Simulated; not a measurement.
Values are calculated unless marked as measured or tabulated.
Q: Species: Mt I. Configuration: [Rn] 5f14 6d7 7s2 (a chosen configuration; the ground configuration is not known). Level of theory: Dirac Kohn-Sham, PBE, spin-unpolarised, spherical densities, finite nucleus; open shells fill j = l - 1/2 first; Fermi nuclear charge, rms radius 6.02 fm (estimated from 0.836 A^(1/3) + 0.57 fm) (a radial shooting solver on a logarithmic mesh with Libxc functionals). Some entries of the table are withheld. Estimate them.

orbital,occ.,eigenvalue (eV),<r^2> (bohr^2)
1s1/2,2,-177781.2,0.0001552
2s1/2,2,-35635.89,0.002214
2p1/2,2,-34682.15,0.001442
2p3/2,4,-25386.23,0.002591
3s1/2,2,-9466.428,0.01456
3p1/2,2,-9001.903,0.01276
3p3/2,4,-6768.929,0.01873
3d3/2,4,(1),0.01375
3d5/2,6,(2),0.01528
4s1/2,2,-2654.481,0.06565
4p1/2,2,-2429.072,(3)
4p3/2,4,-1800.192,(4)
4d3/2,4,-1447.893,0.08420
4d5/2,6,-1343.354,0.09123
4f5/2,6,-880.1875,0.07904
4f7/2,8,-849.7984,0.08216
5s1/2,2,-663.3965,0.2573
5p1/2,2,(5),0.2684
5p3/2,4,(6),0.3687
5d3/2,4,-244.2723,(7)
5d5/2,6,-219.0293,(8)
6s1/2,2,-110.5330,1.122
6p1/2,2,-76.6881,1.312
5f5/2,6,-51.4829,0.6916
5f7/2,8,-46.5722,0.7283
6p3/2,4,-43.3324,1.989
7s1/2,2,-7.9911,8.348
6d3/2,4,-7.0461,4.259
6d5/2,3,-4.8729,5.222

A: 
(1) 3d3/2 eigenvalue (eV): -6038.173
(2) 3d5/2 eigenvalue (eV): -5643.386
(3) 4p1/2 <r^2> (bohr^2): 0.06387
(4) 4p3/2 <r^2> (bohr^2): 0.08822
(5) 5p1/2 eigenvalue (eV): -564.3883
(6) 5p3/2 eigenvalue (eV): -388.8011
(7) 5d3/2 <r^2> (bohr^2): 0.4232
(8) 5d5/2 <r^2> (bohr^2): 0.4602

Run time: the run behind this took 0.27 s (wall time) on one thread (processor not recorded).
